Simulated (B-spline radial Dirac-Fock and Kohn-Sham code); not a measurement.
# How core holes in Po⁵⁺ decay

System: the Po⁵⁺ ion, configuration [Xe] 4f14 5d10 6s1.

The computed values come from a radial atomic solver: one-electron (LDA, Dirac) transition rates at Dirac-Fock energies.

Partial widths are in eV. Coster-Kronig decay leaves a hole in the same principal shell; its rates are the weakest part of the model, often 1.5 to 2.5 times too large and more for N holes. Holes without an open Auger channel, or with an unreliable SCF state, are not listed.

```
      hole  radiative   Auger  Coster-Kronig   total  fluorescence yield  lifetime (fs)
    K (1s)       62.7    1.80              0    64.5               0.972         0.0102
   L1 (2s)       1.54    2.10           11.1    14.8               0.104         0.0446
L2 (2p1/2)       2.67    3.00          0.787    6.46               0.414          0.102
L3 (2p3/2)       2.32    4.13              0    6.45               0.360          0.102
   M1 (3s)     0.0635    1.37           17.4    18.9             0.00337         0.0349
M2 (3p1/2)     0.0715    1.48           11.7    13.2             0.00540         0.0497
M3 (3p3/2)     0.0775    1.93           8.89    10.9             0.00712         0.0604
M4 (3d3/2)     0.0967    2.64        0.00159    2.73              0.0354          0.241
M5 (3d5/2)     0.0906    2.79              0    2.88              0.0315          0.229
   N1 (4s)    0.00275   0.265           11.8    12.1            0.000227         0.0544
N2 (4p1/2)    0.00407   0.278           12.5    12.8            0.000317         0.0514
N3 (4p3/2)    0.00275   0.308           7.23    7.54            0.000365         0.0873
N4 (4d3/2)    0.00244   0.438           6.62    7.06            0.000346         0.0933
N5 (4d5/2)    0.00202   0.497           5.96    6.46            0.000313          0.102
N6 (4f5/2)   3.49e-05   0.105              0   0.105            0.000333           6.28
N7 (4f7/2)   3.21e-05  0.0976              0  0.0977            0.000329           6.74
```
